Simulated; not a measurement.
A geometry optimisation was started from the structure below. C2H11NSi2 (intended: SMILES C[SiH2][SiH2]CN), positions of C1 and Si3 exchanged.

```xyz
16

C      0.2825    -0.0361     1.0201
Si    -1.1062    -0.0312    -0.7292
Si    -2.8039     0.5018    -0.1675
C      1.9854    -0.5984     0.4847
N      2.5654     0.3691    -0.4387
H     -3.4957     0.5047    -1.0346
H     -3.1772    -0.2049     0.6018
H     -2.7466     1.5222     0.2640
H     -0.6088     0.9062    -1.7467
H     -1.1786    -1.3847    -1.2985
H      0.3653     1.3183     1.5862
H     -0.2357    -0.9606     2.0389
H      2.6250    -0.6794     1.3892
H      1.9114    -1.5977     0.0030
H      3.5540     0.0807    -0.6196
H      2.0638     0.2899    -1.3531
```
Charge 0, spin multiplicity 1.

Level of theory: B3LYP (VWN5)/def2-TZVP, restricted as run.

After 15 energy evaluations the energy has fallen by 13.44 eV and it rearranges, SMILES NCC[SiH2][SiH3]. Against the start: Newly counted as bonds: C1–C4 (1.87 → 1.53 Å), C1–H11 (1.47 → 1.09 Å), C1–H12 (1.47 → 1.10 Å). The end point (C1): minimum.

Final geometry:
Bonds (Å): C1–Si2 1.895, C1–C4 1.534, C1–H11 1.094, C1–H12 1.095, Si2–Si3 2.352, Si2–H9 1.488, Si2–H10 1.489, Si3–H6 1.485, Si3–H7 1.486, Si3–H8 1.485, C4–N5 1.465, C4–H13 1.094, C4–H14 1.101, N5–H15 1.013, N5–H16 1.014; angles (°): Si2–C1–C4 115.9, Si2–C1–H11 108.9, Si2–C1–H12 106.9, C4–C1–H11 108.9, C4–C1–H12 109.0, H11–C1–H12 106.8, C1–Si2–Si3 112.0, C1–Si2–H9 111.2, C1–Si2–H10 109.4, Si3–Si2–H9 108.4, Si3–Si2–H10 108.9, H9–Si2–H10 106.8, Si2–Si3–H6 110.7, Si2–Si3–H7 110.7, Si2–Si3–H8 110.8, H6–Si3–H7 108.2, H6–Si3–H8 108.3, H7–Si3–H8 108.1, C1–C4–N5 111.3, C1–C4–H13 108.8, C1–C4–H14 109.3, N5–C4–H13 107.1, N5–C4–H14 113.6, H13–C4–H14 106.5, C4–N5–H15 110.7, C4–N5–H16 111.3, H15–N5–H16 107.1.

Another start of this set ends 0.309 eV lower at this level (NC[SiH2]C[SiH3]; C1). Bonds are judged by distance (1.2 times the sum of covalent radii, 1.32 for bridging hydrogen, 1.5 where pieces are held stiffly; atoms across a flat four-ring of two O, N, S or halogen bridges, and doubly bridged s-block atoms, are not joined).
